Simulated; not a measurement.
Reactions of CH$_{4}$ClFSi, SMILES `C[SiH](F)Cl`.

Calculated with an electronic-structure code (gas phase, PBE0-D4/def2-TZVP geometries, no zero-point term in ΔE). CCSD(T)/CBS adds triple-zeta CCSD(T) − MP2 to the extrapolated MP2 energy (def2 sets, frozen cores). This one scheme is used for every species. Elements past krypton have def2 core potentials. For Br, I, Te outer-core shells are correlated without core-valence functions, which leaves a few kJ/mol of doubt a bond. Scalar relativity is left out up to krypton. One conformer a species, not always the lowest.

(1) Order these by ΔE at CCSD(T)/CBS, lowest first. (An estimate is asked.)
A. `C[SiH](F)Cl` + `B[Si](C)(C)F` → `C[Si](F)(F)Cl` + `B[SiH](C)C`
B. `C[SiH](F)Cl` + `OC(F)[TeH]` → `COC(F)[TeH]` + `F[SiH2]Cl`
C. `C[SiH](F)Cl` + HI → `C[SiH](Cl)I` + H–F
D. `C[SiH](F)Cl` + `N=C=O` → `C[SiH](F)N=C=O` + HCl
E. `C[SiH](F)Cl` + `O[SiH](O)S` → `C[SiH](F)S[SiH](O)O` + HCl
F. `C[SiH](F)Cl` + `C[CH2][Al]([Cl])[Br]` → `CC[SiH](C)F` + `[Cl][Al]([Cl])[Br]`
G. `C[SiH](F)Cl` + HCl → `F[SiH](Cl)Cl` + CH₄
H. `C[SiH](F)Cl` + `C=N` → `C[SiH](F)C=N` + HCl

Largest T1 diagnostic: 0.018, for `N=C=O`.

Answers

(1) G (-22.2 kcal/mol), F (-11.0 kcal/mol), A (-2.7 kcal/mol), D (+0.4 kcal/mol), E (+6.1 kcal/mol), C (+12.5 kcal/mol), B (+25.3 kcal/mol), H (+28.0 kcal/mol).

Wall times of runs on species here (2 to 14 atoms): PBE0-D4/def2-TZVP relaxation (22 runs), 0.65 to 84 s each on 2 to 4 threads, plus one NVIDIA H100 GPU for one of the runs; PBE0-D4/def2-TZVP vibrational analysis (18 runs), 1.2 s to 5.9 min each on 2 to 4 threads. They ran on various AMD EPYC, Arm Neoverse and Intel Xeon processors (where recorded). Some hosts and some GPUs were shared, and the program was a development build.
